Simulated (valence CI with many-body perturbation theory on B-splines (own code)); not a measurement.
# Hyperfine factors and g values of Sg XXV

Computed by valence CI with perturbative core correlation (CI+MBPT): four valence electrons over a frozen Dirac-Fock core [Xe] 4f14 5d10, a basis of 8 s, 8 p, 9 d, 9 f, 6 g, 3 h, 2 i functions for each j, with the one-electron correlation potential Σ1 (screened to all orders), the two-electron term Σ2, the three-electron term Σ3, Breit, model QED; selected single and double excitations, second order for the rest, scaled by the run's own slope (own B-spline code, finite nucleus).

No measured levels were compared; by estimate terms of the open shell hold to a few per cent of their energy, and close levels can change places; configurations with another count of f electrons can be misplaced by thousands of cm⁻¹. Core correlation moves these levels by up to 20000 cm⁻¹, and in measured spectra 5 to 20 % of such shifts remained as error; rates that hang on mixing are uncertain with them. The start configuration was taken from a lighter ion of the sequence.

A/g_I is the dipole constant over the nuclear g factor μ/I (μ in nuclear magnetons, uniformly magnetised nucleus), B/Q the quadrupole constant per barn. Both hold the static response of the core; the bare values leave it out. Large factors of s and p1/2 electrons are usually good to 5 to 10 %; those of open d and f shells near neutrality can be off by tens of per cent, and small factors of p3/2, d and f electrons come from cancelling terms and can be off by a factor of two or in sign, in half-filled shells by more. B is blank for J = 1/2, where it vanishes, and for nearly pure S terms. Energies count from the lowest level. Levels with J = 0 are left out.

Levels are named by their leading jj configuration (3d3/2^4 stands for four electrons in 3d with j = 3/2), which in mixed levels can hold well under half, so a name can repeat and another be missing. Letters in brackets count levels of one name in rising energy.

```tsv
Level	E (eV)	g	A/g_I (MHz)	A/g_I bare	B/Q (MHz/b)	B/Q bare
(5f5/2^2 6s^2) J=4	0.000	0.838	3150	3450	5070	3960
(5f5/2^2 6s^2) J=2	1.610	0.768	3260	3130	-2810	-2150
(5f5/2^3 6s) J=4	4.686	0.661	-111000	-105000	927	766
(5f5/2 5f7/2 6s^2) J=5	5.231	1.031	2470	2940	6250	4580
(5f5/2^3 6s) J=5	6.012	0.941	96600	91800	713	574
(5f5/2 5f7/2 6s^2) J=4	6.174	1.069	2420	3000	901	529
(5f5/2 5f7/2 6s^2) J=3	6.189	1.081	2280	2770	-1740	-1430
(5f5/2^3 6s) J=1	7.805	0.340	-280000	-267000	-176	-146
(5f5/2 5f7/2 6s^2) J=6	8.170	1.088	2300	3000	10400	7530
(5f5/2^3 6s) J=2 [a]	8.367	1.158	245000	233000	825	587
(5f5/2 5f7/2 6s^2) J=2	8.543	1.167	2010	2600	-2740	-2190
(5f5/2^3 6s) J=2 [b]	9.465	0.532	-165000	-158000	-845	-637
(5f5/2 5f7/2 6s^2) J=1	9.689	1.499	836	1520	2090	1530
(5f5/2^2 5f7/2 6s) J=6 [a]	9.857	1.070	74600	71300	2030	1370
(5f5/2^3 6s) J=3	10.229	1.053	161000	153000	1070	813
(5f5/2^2 5f7/2 6s) J=5 [a]	10.359	0.954	-35400	-33000	939	590
(5f5/2^2 5f7/2 6s) J=4 [a]	11.572	0.975	-53400	-49900	-2330	-1830
(5f5/2^2 5f7/2 6s) J=2 [a]	11.837	1.393	138000	132000	-2360	-1910
(5f7/2^2 6s^2) J=4	11.847	1.136	2110	2600	-639	-451
(5f5/2^2 5f7/2 6s) J=3 [a]	11.959	1.096	54900	52800	-3900	-2990
(5f7/2^2 6s^2) J=6	12.052	1.074	2290	2570	10500	7760
(5f5/2^2 5f7/2 6s) J=7 [a]	12.149	1.120	68900	66200	4740	3260
(5f5/2^2 5f7/2 6s) J=5 [b]	12.203	1.062	79400	75900	-1320	-1000
(5f5/2^2 5f7/2 6s) J=1 [a]	13.188	1.021	-191000	-180000	-1890	-1390
(5f5/2^2 5f7/2 6s) J=6 [b]	13.197	0.937	-58300	-54700	5570	4040
(5f5/2^2 5f7/2 6s) J=4 [b]	13.199	1.160	96600	92500	-1090	-966
(5f5/2^2 5f7/2 6s) J=2 [b]	13.388	1.121	27200	26700	-585	-427
(5f5/2^2 5f7/2 6s) J=4 [c]	13.645	1.099	96900	92600	397	283
(5f5/2^2 5f7/2 6s) J=3 [b]	13.674	1.004	18600	18200	-117	-89.3
(5f5/2^2 5f7/2 6s) J=8	13.742	1.143	73500	70800	7800	5420
(5f5/2^2 5f7/2 6s) J=3 [c]	14.325	1.076	2790	3470	632	385
(5f7/2^2 6s^2) J=2	14.420	1.225	1780	2740	-4560	-3270
(5f5/2^2 5f7/2 6s) J=2 [c]	14.759	1.146	72700	69900	-301	-232
(5f5/2^2 5f7/2 6s) J=7 [b]	14.781	0.961	-56500	-52900	9660	6960
(5f5/2^2 5f7/2 6s) J=5 [c]	14.944	1.149	35500	34700	4310	2890
(5f5/2^2 5f7/2 6s) J=1 [b]	14.959	1.313	-1920	-79.5	-1110	-864
(5f5/2^2 5f7/2 6s) J=6 [c]	14.984	1.156	91000	87300	2930	1870
(5f5/2^4) J=4	14.990	0.730	5320	4070	-3480	-2560
```

Cost: the calculation behind this needed 9.2 min on one thread of Intel Xeon at 2.3 GHz. The host was shared with other jobs, which can slow a run.
